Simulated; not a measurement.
Molecule: C₂BCl₂ (charge 0, doublet). It need not be the lowest isomer of its formula. 
Coordinates optimised at B3LYP-D3(BJ)/def2-TZVP:
```
B
C 1 1.5033
C 2 1.2492 1 163.01
Cl 1 1.7423 2 121.42 3 0.00
Cl 1 1.7498 2 117.34 3 -180.00
```
Charge 0, spin multiplicity 2.

Dipole moments at this geometry, in debye (magnitudes).

```json
[
 {"level": "PBE/def2-TZVPD", "program": "unnamed code", "dipole (D)": "0.70"},
 {"level": "r2SCANh/def2-TZVPD", "program": "unnamed code", "dipole (D)": "0.41"},
 {"level": "r2SCAN0/def2-TZVPD", "program": "unnamed code", "dipole (D)": "0.50"},
 {"level": "HSE06/def2-TZVPD", "program": "unnamed code", "dipole (D)": "0.51"},
 {"level": "wB97X-V/def2-TZVPD", "program": "unnamed code", "dipole (D)": "1.00"},
 {"level": "CCSD(T)/aug-cc-pV(D+d)Z", "program": "unnamed code", "dipole (D)": "0.40"}
]
```
